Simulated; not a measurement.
Gas-phase electronic energies from the program, PBE0-D4/def2-TZVP geometries. CCSD(T)/CBS is the MP2 limit (def2-TZVPP, def2-QZVPP) plus CCSD(T) − MP2 in def2-TZVPP, frozen cores. This one scheme is used for every species. DFT in def2-TZVPP. One conformer a species, not always the lowest.

Consider the ligand exchange at a B–N bond: `BN1[SiH2]C1F` + `N=CCl` → `B/N=C\Cl` + `FC1N[SiH2]1`.

```
             level  ΔE (kJ/mol)
               PBE         -4.8
CCSD(T)/def2-TZVPP         18.4
     HF/def2-QZVPP         26.1
SCS-MP2/def2-QZVPP         18.1
```

Task: What does CCSD(T)/CBS give? (Best estimate.)

Result: The calculation gave: +15.6 kJ/mol. The listed levels differ from it by -20.4, 2.8, 10.5, 2.5 kJ/mol.

Largest T1 diagnostic among the species: 0.014.

From PBE to PBE0 (25 % exact exchange), in def2-TZVPP and without D4, ΔE moves by +7.7 kJ/mol. In def2-TZVPP, CCSD(T) changes the Hartree–Fock value by −8.0 kJ/mol (the triples alone add −1.6 kJ/mol) and MP2 changes it by −10.2 kJ/mol.

CCSD(T)/CBS has its own doubt, a few kJ/mol and more with outer-core shells, so smaller differences from it don't rank the levels.

Wall-clock times of runs on species here (5 to 10 atoms): PBE0-D4/def2-TZVPP single point (4 runs), 1.2 to 3.7 s each on 2 to 4 threads; PBE0-D4/def2-TZVP vibrational analysis (3 runs), 28 to 98 s each on 2 threads. They ran on Arm Neoverse V1 or Intel Xeon Platinum 8559C. The hosts were shared, so the times are rough. The program was a development build.
